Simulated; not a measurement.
Harmonic frequencies (cm⁻¹) at PBE0-D4/def2-TZVP from the program: 169, 203, 203, 218, 218, 272, 276, 276, 589, 737, 737, 738, 779, 856, 856, 952, 952, 979, 1306, 1307, 1324, 1431, 1443, 1443, 1449, 1449, 1466, 3056, 3056, 3060, 3150, 3150, 3154, 3162, 3163, 3163.

Problem. Which molecule is it?
A. `COC(=O)C(=O)OC`
B. `CP(C)(C)=S`
C. `CCCC(N)=O`
D. `CCC(C)C#N`

Solution. B.

Wall times of runs on species here: PBE0-D4/def2-TZVP vibrational analysis (4 runs), 2 to 4.9 min each. They ran on 2 to 4 threads of AMD EPYC 7R13 or Arm Neoverse V1, plus one NVIDIA H100 GPU for 3 of the runs. Shared hosts and GPUs; development build.
